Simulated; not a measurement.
Starting geometry of a relaxation: CH6F2Si2 (intended: SMILES F[SiH](F)C[SiH3]), H11 moved onto C4.

```xyz
11

F      2.0023     0.1336    -1.3033
Si     1.2687     0.6594     0.1215
F      0.6773     2.2244    -0.0923
C     -0.1344    -0.4899     0.5706
Si    -1.4080    -0.5056    -0.7958
H      2.2599     0.6587     1.2073
H     -0.6084    -0.1420     1.5112
H      0.2622    -1.5157     0.7156
H     -2.5045    -1.4133    -0.4284
H     -1.9407     0.8515    -0.9881
H      0.1257    -0.4612    -0.5184
```
Charge 0, spin multiplicity 1.

Question: What does the optimisation end at, by PBE0/def2-TZVP, restricted as run?

Answer: After 15 energy evaluations the energy has fallen by 129.0 kcal/mol and the intended bonds are there. Against the start: No longer counted as bonds: C4–H11 (1.12 → 2.77 Å). The end point (Cs): minimum.

Final geometry:
```xyz
11

F      2.1542     0.2336    -0.9677
Si     1.3756     0.7266     0.3283
F      0.8630     2.2021     0.0298
C     -0.0575    -0.3786     0.6536
Si    -1.3527    -0.5147    -0.7052
H      2.3558     0.8118     1.4291
H     -0.5510    -0.0315     1.5690
H      0.3312    -1.3817     0.8649
H     -2.4213    -1.4566    -0.2794
H     -1.9622     0.8136    -0.9675
H     -0.7349    -1.0249    -1.9552
```

Bonds are judged by distance (1.2 times the sum of covalent radii, 1.32 for bridging hydrogen, 1.5 where pieces are held stiffly; atoms across a flat four-ring of two O, N, S or halogen bridges, and doubly bridged s-block atoms, are not joined).
